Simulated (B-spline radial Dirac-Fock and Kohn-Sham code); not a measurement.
## Scattering functions of U⁷²⁺

System: the U⁷²⁺ ion, configuration [Ar] 3d2.

These are calculated numbers from a radial finite-basis atomic code; the model is Dirac-Fock orbitals of the configuration average with a finite nucleus. f₀ is the Fourier transform of the spherical electron density, S the Waller-Hartree incoherent function, and s = sin θ/λ. The electron scattering factor follows from the Mott-Bethe formula f_e = 0.023934 Å⁻¹·(Z − f₀)/s².

| s (Å⁻¹) | f₀ | S | f_e (Å) |
| --- | --- | --- | --- |
| 0 | 20.000 | 0.000 | – |
| 0.05 | 19.995 | 0.005 | 689.343 |
| 0.1 | 19.982 | 0.019 | 172.369 |
| 0.15 | 19.959 | 0.043 | 76.633 |
| 0.2 | 19.926 | 0.076 | 43.125 |
| 0.25 | 19.885 | 0.118 | 27.616 |
| 0.3 | 19.835 | 0.170 | 19.191 |
| 0.35 | 19.776 | 0.231 | 14.111 |
| 0.4 | 19.708 | 0.300 | 10.814 |
| 0.45 | 19.632 | 0.378 | 8.553 |
| 0.5 | 19.547 | 0.465 | 6.936 |
| 0.6 | 19.353 | 0.661 | 4.830 |
| 0.7 | 19.127 | 0.888 | 3.559 |
| 0.8 | 18.871 | 1.142 | 2.735 |
| 0.9 | 18.588 | 1.421 | 2.169 |
| 1 | 18.279 | 1.722 | 1.764 |
| 1.1 | 17.946 | 2.041 | 1.465 |
| 1.2 | 17.593 | 2.375 | 1.237 |
| 1.4 | 16.835 | 3.080 | 0.918 |
| 1.6 | 16.024 | 3.813 | 0.710 |
| 1.8 | 15.181 | 4.555 | 0.567 |
| 2 | 14.326 | 5.291 | 0.465 |
| 2.5 | 12.245 | 7.030 | 0.305 |
| 3 | 10.402 | 8.557 | 0.217 |
| 3.5 | 8.899 | 9.856 | 0.162 |
| 4 | 7.747 | 10.944 | 0.126 |
| 5 | 6.268 | 12.622 | 0.082 |
| 6 | 5.397 | 13.861 | 0.058 |

f₀ starts at the number of electrons, 20, and has fallen to half at s ≈ 3.13 Å⁻¹. The sum of ⟨r²⟩ over the electrons is 0.2502 bohr². For an ion f_e diverges as s goes to zero, because of the net charge.
